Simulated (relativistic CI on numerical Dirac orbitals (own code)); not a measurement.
Electric-dipole transitions in Md⁵⁰⁺

Computed by Dirac-Coulomb-Breit CI, KLI orbitals optimised for each configuration, model QED (radiative potential, 1s self-energy scaled to tabulated hydrogen-like ionisation energies), unscaled Slater integrals (own radial code, finite nucleus).

Configurations in the expansion (outside the closed core [Ar] 3d10): 4s2.4p6.4d10.4f5, 4s2.4p6.4d9.4f6, 4s2.4p6.4d10.4f4.5s, 4s2.4p5.4d10.4f6, 4s2.4p6.4d10.4f4.5p, 4s2.4p6.4d10.4f3.5s2, 4s.4p6.4d10.4f6, 4s2.4p6.4d10.4f3.5s.5p, 4s2.4p6.4d10.4f4.5d, 4s2.4p6.4d10.4f3.5p2, 4s2.4p6.4d10.4f3.5s.5d, 4p6.4d10.4f7, 4s2.4p5.4d10.4f4.5s2. Levels of other configurations are missing.

| λ vac (nm) | Lower | Upper | A (s⁻¹) | gf | Branching (%) |
| --- | --- | --- | --- | --- | --- |
| 2.9237 | 4s2.4p6.4d10.4f5 4G°_5/2 [1] | 4s2.4p6.4d9.4f6 6F_5/2 [400] | 1.99e+11 | 1.53e-01 | 69.3 |
| 2.9302 | 4s2.4p6.4d10.4f5 4G°_5/2 [1] | 4s2.4p6.4d9.4f6 2F_5/2 [390] | 1.70e+11 | 1.31e-01 | 37.2 |
| 2.9313 | 4s2.4p6.4d10.4f5 4G°_5/2 [1] | 4s2.4p6.4d9.4f6 4D_7/2 [388] | 8.11e+10 | 8.36e-02 | 47.3 |
| 2.9321 | 4s2.4p6.4d10.4f5 4G°_5/2 [1] | 4s2.4p6.4d9.4f6 4F_5/2 [386] | 1.13e+11 | 8.72e-02 | 58.4 |
| 2.9373 | 4s2.4p6.4d10.4f5 4G°_5/2 [1] | 4s2.4p6.4d9.4f6 4H_7/2 [379] | 2.55e+12 | 2.64e+00 | 95.6 |
| 2.9427 | 4s2.4p6.4d10.4f5 4G°_5/2 [1] | 4s2.4p6.4d9.4f6 4H_7/2 [372] | 1.76e+12 | 1.83e+00 | 94.8 |
| 2.9585 | 4s2.4p6.4d10.4f5 4G°_5/2 [1] | 4s2.4p6.4d9.4f6 4G_7/2 [352] | 1.88e+11 | 1.98e-01 | 87.1 |
| 2.9610 | 4s2.4p6.4d10.4f5 4G°_5/2 [1] | 4s2.4p6.4d9.4f6 4H_7/2 [350] | 2.24e+11 | 2.36e-01 | 85.0 |
| 2.9775 | 4s2.4p6.4d10.4f5 4G°_5/2 [1] | 4s2.4p6.4d9.4f6 4H_7/2 [341] | 5.29e+10 | 5.63e-02 | 85.0 |
| 2.9821 | 4s2.4p6.4d10.4f5 4G°_5/2 [1] | 4s2.4p6.4d9.4f6 4H_7/2 [334] | 3.79e+10 | 4.04e-02 | 60.9 |
| 3.0619 | 4s2.4p6.4d10.4f5 6H°_7/2 [2] | 4s2.4p6.4d9.4f6 6F_5/2 [400] | 4.71e+10 | 3.97e-02 | 16.4 |
| 3.0636 | 4s2.4p6.4d10.4f5 4G°_5/2 [1] | 4s2.4p6.4d9.4f6 4F_3/2 [266] | 1.23e+12 | 6.90e-01 | 99.2 |
| 3.0691 | 4s2.4p6.4d10.4f5 6H°_7/2 [2] | 4s2.4p6.4d9.4f6 2F_5/2 [390] | 2.31e+11 | 1.96e-01 | 50.6 |
| 3.0712 | 4s2.4p6.4d10.4f5 6H°_7/2 [2] | 4s2.4p6.4d9.4f6 4F_5/2 [386] | 5.53e+10 | 4.69e-02 | 28.6 |
| 3.0723 | 4s2.4p6.4d10.4f5 6H°_7/2 [2] | 4s2.4p6.4d9.4f6 4I_9/2 [384] | 4.65e+10 | 6.59e-02 | 58.1 |
| 3.0763 | 4s2.4p6.4d10.4f5 6H°_7/2 [2] | 4s2.4p6.4d9.4f6 4G_9/2 [382] | 6.62e+10 | 9.40e-02 | 65.3 |
| 3.0769 | 4s2.4p6.4d10.4f5 6H°_7/2 [2] | 4s2.4p6.4d9.4f6 4H_7/2 [379] | 5.77e+10 | 6.55e-02 | 2.2 |
| 3.0816 | 4s2.4p6.4d10.4f5 6H°_5/2 [3] | 4s2.4p6.4d9.4f6 2F_5/2 [390] | 4.64e+10 | 3.96e-02 | 10.2 |
| 3.0816 | 4s2.4p6.4d10.4f5 6H°_7/2 [2] | 4s2.4p6.4d9.4f6 6G_5/2 [373] | 4.53e+10 | 3.87e-02 | 41.4 |
| 3.0827 | 4s2.4p6.4d10.4f5 6H°_5/2 [3] | 4s2.4p6.4d9.4f6 4D_7/2 [388] | 4.53e+10 | 5.16e-02 | 26.4 |
| 3.0830 | 4s2.4p6.4d10.4f5 6H°_7/2 [2] | 4s2.4p6.4d9.4f6 4H_9/2 [370] | 3.94e+11 | 5.61e-01 | 72.9 |
| 3.0840 | 4s2.4p6.4d10.4f5 6H°_5/2 [3] | 4s2.4p6.4d9.4f6 4D_3/2 [385] | 2.29e+11 | 1.30e-01 | 58.0 |
| 3.0914 | 4s2.4p6.4d10.4f5 4F°_3/2 [4] | 4s2.4p6.4d9.4f6 4D_3/2 [385] | 1.21e+11 | 6.96e-02 | 30.8 |
| 3.0964 | 4s2.4p6.4d10.4f5 6H°_7/2 [2] | 4s2.4p6.4d9.4f6 4G_5/2 [357] | 1.84e+11 | 1.58e-01 | 52.3 |
| 3.0982 | 4s2.4p6.4d10.4f5 6H°_7/2 [2] | 4s2.4p6.4d9.4f6 6F_5/2 [354] | 7.05e+10 | 6.08e-02 | 45.2 |
| 3.1078 | 4s2.4p6.4d10.4f5 2L°_15/2 [6] | 4s2.4p6.4d9.4f6 8H_17/2 [395] | 2.20e+10 | 5.74e-02 | 79.3 |
| 3.1090 | 4s2.4p6.4d10.4f5 6H°_5/2 [3] | 4s2.4p6.4d9.4f6 4G_5/2 [357] | 6.24e+10 | 5.43e-02 | 17.8 |
| 3.1092 | 4s2.4p6.4d10.4f5 4F°_3/2 [4] | 4s2.4p6.4d9.4f6 6D_1/2 [365] | 2.51e+11 | 7.28e-02 | 47.1 |
| 3.1109 | 4s2.4p6.4d10.4f5 6H°_5/2 [3] | 4s2.4p6.4d9.4f6 6F_5/2 [354] | 5.21e+10 | 4.54e-02 | 33.5 |
| 3.1117 | 4s2.4p6.4d10.4f5 6H°_9/2 [7] | 4s2.4p6.4d9.4f6 2I_11/2 [398] | 1.34e+11 | 2.34e-01 | 52.7 |
| 3.1166 | 4s2.4p6.4d10.4f5 4F°_3/2 [4] | 4s2.4p6.4d9.4f6 4G_5/2 [357] | 4.97e+10 | 4.34e-02 | 14.1 |
| 3.1180 | 4s2.4p6.4d10.4f5 4F°_3/2 [4] | 4s2.4p6.4d9.4f6 6F_3/2 [355] | 8.04e+10 | 4.69e-02 | 57.6 |
| 3.1249 | 4s2.4p6.4d10.4f5 4I°_11/2 [8] | 4s2.4p6.4d9.4f6 2I_11/2 [398] | 3.36e+10 | 5.91e-02 | 13.2 |
| 3.1254 | 4s2.4p6.4d10.4f5 6F°_1/2 [5] | 4s2.4p6.4d9.4f6 6D_1/2 [365] | 2.62e+11 | 7.67e-02 | 49.1 |
| 3.1275 | 4s2.4p6.4d10.4f5 6H°_9/2 [7] | 4s2.4p6.4d9.4f6 4G_11/2 [377] | 9.78e+10 | 1.72e-01 | 53.2 |
| 3.1329 | 4s2.4p6.4d10.4f5 2L°_15/2 [6] | 4s2.4p6.4d9.4f6 4K_17/2 [364] | 5.01e+10 | 1.33e-01 | 81.3 |
| 3.1330 | 4s2.4p6.4d10.4f5 6H°_9/2 [7] | 4s2.4p6.4d9.4f6 4H_9/2 [370] | 7.57e+10 | 1.11e-01 | 14.0 |
| 3.1354 | 4s2.4p6.4d10.4f5 6H°_5/2 [3] | 4s2.4p6.4d9.4f6 4F_3/2 [337] | 9.60e+10 | 5.66e-02 | 34.5 |
| 3.1431 | 4s2.4p6.4d10.4f5 4F°_3/2 [4] | 4s2.4p6.4d9.4f6 4F_3/2 [337] | 1.15e+11 | 6.78e-02 | 41.2 |
| 3.1464 | 4s2.4p6.4d10.4f5 2K°_13/2 [9] | 4s2.4p6.4d9.4f6 4G_11/2 [377] | 3.37e+10 | 6.00e-02 | 18.3 |
| 3.1477 | 4s2.4p6.4d10.4f5 2L°_15/2 [6] | 4s2.4p6.4d9.4f6 6I_17/2 [349] | 6.79e+10 | 1.81e-01 | 88.0 |
| 3.1761 | 4s2.4p6.4d10.4f5 4I°_11/2 [8] | 4s2.4p6.4d9.4f6 4I_13/2 [345] | 3.60e+10 | 7.61e-02 | 62.2 |
| 3.1834 | 4s2.4p6.4d10.4f5 2L°_15/2 [6] | 4s2.4p6.4d9.4f6 4K_17/2 [323] | 6.80e+10 | 1.86e-01 | 91.5 |
| 3.2123 | 4s2.4p6.4d10.4f5 2K°_13/2 [9] | 4s2.4p6.4d9.4f6 2K_15/2 [320] | 2.56e+10 | 6.34e-02 | 80.8 |
| 3.2435 | 4s2.4p6.4d10.4f5 2K°_13/2 [9] | 4s2.4p6.4d9.4f6 2L_15/2 [302] | 3.32e+10 | 8.38e-02 | 91.7 |

Terms are leading LS components. Brackets give the number of a level in order of energy, since labels repeat. The list gives strong lines, with weight on those to low levels, without lines whose two gauges differ by over a factor of 2.5, among the lowest 400 of 9793 levels, so that lines to higher ones, which can be the strongest, are missing. Levels whose partners in the same complex of configurations lie outside the list can be far off, and so can their lines. Rates are taken at the computed energies, electric ones in the length gauge.

At this charge energies of transitions that change n are usually good to better than 1 %, and those within a shell (Δn = 0) to a few per cent.

LS names give the leading component of a level, which can be under half, so a name can repeat, a term be missing and a line seem to break the LS rules.

Timing: the run behind this needed 12 s (wall time) on one thread (processor not recorded).
